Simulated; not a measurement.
Computed order of ionisation of nobelium. At each step one electron was removed from each of the four highest sub-shells of the ion before, moves of one valence electron (up to charge 6) and the configuration listed by NIST were tried, and the lowest configuration was kept. All-electron calculation, non-relativistic Kohn-Sham, PBE, spin-polarised, spherical densities, point nucleus. Program: a radial shooting solver on a logarithmic mesh with Libxc functionals. Open shells are filled with parallel spins first.

species,lowest configuration found,NIST configuration,margin to the next tried (eV),IE (eV),NIST IE (eV),kind
No,[Rn] 5f14 7s2,same,1.081,5.461,6.626,exp.
No+,[Rn] 5f14 7s1,same,0.774,10.667,12.93,theory
No2+,[Rn] 5f14,same,16.774,37.094,25.8,semi-emp.
No3+,[Rn] 5f13,same,5.423,54.433,41.5,semi-emp.
No4+,[Rn] 5f12,same,2.048,71.300,60,theory
No5+,[Hg] 5f12 6p5,[Rn] 5f11 lies 1.672 eV higher,1.672,84.821,74,theory
No6+,[Hg] 5f12 6p4,differs (not computed),3.729,98.605,97,theory
No7+,[Hg] 5f12 6p3,differs (not computed),6.020,116.75,119,theory
No8+,[Hg] 5f12 6p2,differs (not computed),4.394,131.62,140,theory
No9+,[Hg] 5f12 6p1,differs (not computed),7.046,146.69,170,theory
No10+,[Hg] 5f12,differs (not computed),9.956,175.07,187,theory
No11+,[Hg] 5f11,differs (not computed),7.769,198.38,216,theory
No12+,[Hg] 5f10,differs (not computed),3.479,221.37,246,theory
No13+,[Xe] 4f14 5d10 5f10 6s1,differs (not computed),1.041,242.21,267,theory

Reference values: NIST Atomic Spectra Database (exp. = measured, semi-emp. = semi-empirical, theory = theoretical value adopted there). Relativity is left out here, which matters for elements this heavy. Open shells are spherical and high-spin; term and fine-structure splittings are not resolved.

Time and hardware: 15 timed runs behind this took 0.2 to 3.4 s of wall time each (median 0.23 s), on one thread (processor not recorded).
